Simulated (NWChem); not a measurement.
System meant: GaH₂OF₃; SMILES of its parts O.[F][Ga]([F])[F]

The following NWChem deck was run.

```
start job
memory heap 200 mb stack 900 mb global 1100 mb
geometry units angstroms noautoz
  Ga    -0.006907    -0.161006    -0.095038
  F      1.525532     0.428106    -0.708957
  F     -0.087520    -1.786253     0.519332
  F     -1.469885     0.571196    -0.724179
  O      0.046052     1.107468     1.510463
  H     -0.703923     1.715552     1.420386
  H      0.852662     1.639452     1.428235
end
basis spherical
  Ga library def2-svp
  F library def2-svp
  O library def2-svp
  H library def2-svp
end
dft
  xc b3lyp
  iterations 4
  mulliken
end
task dft energy
```

End of the output:

```
    Atom       Charge   Shell Charges
 -----------   ------   -------------------------------------------------------
    1 Ga  31    30.75   2.00  2.00  1.92  0.54  0.17  5.99  5.83  0.96  0.50  7.83  2.05  0.96
    2 F    9     9.21   1.98  1.01  0.77  3.21  2.24  0.00
    3 F    9     9.19   1.98  1.01  0.76  3.21  2.23  0.00
    4 F    9     9.21   1.98  1.01  0.77  3.21  2.24  0.00
    5 O    8     7.90   1.97  0.83  0.54  2.70  1.84  0.02
    6 H    1     0.87   0.54  0.16  0.17
    7 H    1     0.87   0.54  0.16  0.17

 center of mass
 --------------
 x =  -0.06025631 y =  -0.07194484 z =   0.00000000

 moments of inertia (a.u.)
 ------------------
         656.913044505576          -0.000186650986           0.000000000000
          -0.000186650986         544.064739714391           0.000000000000
           0.000000000000           0.000000000000         582.096006031489

     Multipole analysis of the density
     ---------------------------------

     L   x y z        total         alpha         beta         nuclear
     -   - - -        -----         -----         ----         -------
     0   0 0 0     -0.000000    -34.000000    -34.000000     68.000000

     1   1 0 0      1.007939      0.503969      0.503969      0.000000
     1   0 1 0      1.596933      0.798466      0.798466      0.000000
     1   0 0 1      0.000000      0.000000      0.000000      0.000000

     2   2 0 0    -26.370902    -73.401807    -73.401807    120.432713
     2   1 1 0      5.976186     -2.512639     -2.512639     11.001464
     2   1 0 1     -0.000000     -0.000000     -0.000000      0.000000
     2   0 2 0    -24.055170   -101.111288   -101.111288    178.167405
     2   0 1 1      0.000000      0.000000      0.000000      0.000000
     2   0 0 2    -29.812882    -89.334361    -89.334361    148.855840

 ------------------------------------------------------------------------
 dft energy failed                                                                                  0
 ------------------------------------------------------------------------
 ------------------------------------------------------------------------
  current input line :
    23: task dft energy
 ------------------------------------------------------------------------
 ------------------------------------------------------------------------
 This type of error is most commonly associated with calculations not reaching convergence criteria
 ------------------------------------------------------------------------
 For more information see the NWChem manual at https://nwchemgit.github.io

0:dft energy failed:Received an Error in Communication
```

Task: Find the fault in this run and fix the input.

Result: The run did not converge; its last values are not results. Cause: the SCF was allowed too few iterations. This input runs:
```
start job
memory heap 200 mb stack 900 mb global 1100 mb
geometry units angstroms noautoz
  Ga    -0.006907    -0.161006    -0.095038
  F      1.525532     0.428106    -0.708957
  F     -0.087520    -1.786253     0.519332
  F     -1.469885     0.571196    -0.724179
  O      0.046052     1.107468     1.510463
  H     -0.703923     1.715552     1.420386
  H      0.852662     1.639452     1.428235
end
basis spherical
  Ga library def2-svp
  F library def2-svp
  O library def2-svp
  H library def2-svp
end
dft
  xc b3lyp
  iterations 150
  mulliken
end
task dft energy
```
It converges to -2300.46572 Ha (B3LYP/def2-SVP).
